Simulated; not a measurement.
Eu VI, 58 electrons, occupied as [Xe] 4f(5/2: 3, 7/2: 0) 5d(3/2: 1, 5/2: 0) (not the ground configuration). Method: Dirac Kohn-Sham, PBE, spin-unpolarised, spherical densities, finite nucleus; Fermi nuclear charge, rms radius 5.1115 fm; computed with a radial shooting solver on a logarithmic mesh with Libxc functionals.

Unscreened Slater integrals over Kohn-Sham orbitals (hartree). Large and small components are both included. Empty in this configuration: 4f7/2.

\begin{tabular}{lr}
integral & value \\ \hline
F0(5d3/2,5d3/2) & 0.51125 \\
F2(5d3/2,5d3/2) & 0.27412 \\
F0(5d3/2,4f5/2) & 0.63937 \\
F2(5d3/2,4f5/2) & 0.18057 \\
G1(5d3/2,4f5/2) & 0.070206 \\
G3(5d3/2,4f5/2) & 0.064171 \\
F0(5d3/2,5p3/2) & 0.55848 \\
F2(5d3/2,5p3/2) & 0.29048 \\
G1(5d3/2,5p3/2) & 0.35666 \\
G3(5d3/2,5p3/2) & 0.22422 \\
F0(5d3/2,5p1/2) & 0.56738 \\
G1(5d3/2,5p1/2) & 0.34302 \\
F0(5d3/2,4f7/2) & 0.63871 \\
F2(5d3/2,4f7/2) & 0.18174 \\
G3(5d3/2,4f7/2) & 0.065003 \\
G5(5d3/2,4f7/2) & 0.051576 \\
F0(4f5/2,4f5/2) & 1.2222 \\
F2(4f5/2,4f5/2) & 0.59931 \\
F4(4f5/2,4f5/2) & 0.37992 \\
F0(4f5/2,5p3/2) & 0.75691 \\
F2(4f5/2,5p3/2) & 0.25710 \\
G2(4f5/2,5p3/2) & 0.11131 \\
G4(4f5/2,5p3/2) & 0.091756 \\
F0(4f5/2,5p1/2) & 0.78615 \\
G2(4f5/2,5p1/2) & 0.12836 \\
F0(4f5/2,4f7/2) & 1.2175 \\
F2(4f5/2,4f7/2) & 0.59712 \\
F4(4f5/2,4f7/2) & 0.37854 \\
G2(4f5/2,4f7/2) & 0.59573 \\
G4(4f5/2,4f7/2) & 0.37770 \\
G6(4f5/2,4f7/2) & 0.27288 \\
F0(5p3/2,5p3/2) & 0.62666 \\
F2(5p3/2,5p3/2) & 0.34101 \\
F0(5p3/2,5p1/2) & 0.64065 \\
G2(5p3/2,5p1/2) & 0.34536 \\
F0(5p3/2,4f7/2) & 0.75590 \\
F2(5p3/2,4f7/2) & 0.25847 \\
G2(5p3/2,4f7/2) & 0.11306 \\
G4(5p3/2,4f7/2) & 0.092978 \\
F0(5p1/2,5p1/2) & 0.65605 \\
F0(5p1/2,4f7/2) & 0.78502 \\
G4(5p1/2,4f7/2) & 0.10534 \\
F0(4f7/2,4f7/2) & 1.2130 \\
F2(4f7/2,4f7/2) & 0.59500 \\
F4(4f7/2,4f7/2) & 0.37721 \\
F6(4f7/2,4f7/2) & 0.27252 \\
\end{tabular}

Run time: the run behind this took 0.17 s of wall time on one thread (processor not recorded).
